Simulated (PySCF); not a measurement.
C3H11NOSi2.
SMILES with atom numbers: `[OH:1][SiH2:2][N:3]1[CH2:4][CH2:5][SiH2:6][CH2:7]1` (hydrogens: H8 on O1; H9, H10 on Si2; H11, H12 on C4; H13, H14 on C5; H15, H16 on Si6; H17, H18 on C7)

Method: TDDFT wB97X-D/def2-SVPD, vertical, gas phase, core orbitals frozen in the response (PySCF). The structure is a single GFN2-xTB conformer in the gas phase; no vibrational or solvent corrections.

Computed states:

```tsv
state	E (eV)	f
S1	5.99	0.011
S2	6.16	0.053
S3	6.59	0.040
S4	7.12	0.0054
S5	7.25	0.0094
S6	7.52	0.032
S7	7.57	0.026
S8	7.70	0.082
```

Broadening: Gaussians 0.4 eV wide at half height, area fixed by f = 4.319×10⁻⁹ ∫ε dν̃. The width is an assumption, not a result. The curve ends short of the highest state used, and states not computed would add to its high-energy end.

Problem. What does the envelope look like, and where are its maxima?

Solution. 
λ (nm), ε (L mol⁻¹ cm⁻¹) and a bar:
```
    174.7        952 #######
    175.7        799 ######
    176.7        690 #####
    177.8        633 #####
    178.8        649 #####
    179.8        741 #####
    180.8        911 #######
    181.8       1155 ########
    182.8       1456 ###########
    183.8       1788 #############
    184.8       2119 ###############
    185.8       2415 ##################
    186.8       2646 ###################
    187.8       2797 ####################
    188.8       2865 #####################
    189.9       2861 #####################
    190.9       2815 #####################
    191.9       2766 ####################
    192.9       2747 ####################
    193.9       2784 ####################
    194.9       2890 #####################
    195.9       3063 ######################
    196.9       3287 ########################
    197.9       3533 ##########################
    198.9       3768 ############################
    199.9       3960 #############################
    200.9       4080 ##############################
    201.9       4109 ##############################
    203.0       4029 #############################
    204.0       3856 ############################
    205.0       3602 ##########################
    206.0       3286 ########################
    207.0       2930 #####################
    208.0       2556 ###################
    209.0       2183 ################
    210.0       1827 #############
    211.0       1500 ###########
    212.0       1209 #########
    213.0        957 #######
    214.0        745 #####
    215.0        570 ####
    216.1        417 ###
    217.1        309 ##
    218.1        225 ##
    219.1        161 #
    220.1        114 #
    221.1         79 #
    222.1         55 
    223.1         37 
    224.1         25 
    225.1         16 
    226.1         10 
    227.1          7 
    228.2          4 
    229.2          2 
    230.2          2
```

Maxima: 202 nm (6.15 eV), ε about 4100, made up of S1 (11%) and S2 (86%); 189 nm (6.55 eV), ε about 2900, made up of S3 (91%) (hardly more than a shoulder) (ε in L mol⁻¹ cm⁻¹; maxima over ε = 5, shares over 10%). At its high-energy end, 7.10 eV, the curve is still rising (ε about 960, from S4, S5 and S6).

Problem. On this curve, what absorbance would a 10⁻⁵ mol/L sample give at 193 nm over a 1 cm path?

Solution. 193 nm is 6.424 eV, where ε is about 2700 L mol⁻¹ cm⁻¹, so A = ε c l ≈ 0.027 (Beer–Lambert, with the gas-phase spectrum and the assumed width).

Problem. Coming from long wavelengths, where does ε first pass 100 L mol⁻¹ cm⁻¹?

Solution. At about 220 nm (5.62 eV), 0.36 eV below S1.

Problem. What would ε be at 6.15 eV, the highest of these maxima, with half the width (0.2 eV)?

Solution. About 7330 L mol⁻¹ cm⁻¹ against 4110, a factor of about 1.8; a lone state at its own centre would give exactly 2.

Time and hardware: the TDDFT wB97X-D/def2-SVPD run behind this (18 atoms in its input) needed 97 s of wall time on one thread (processor not recorded).
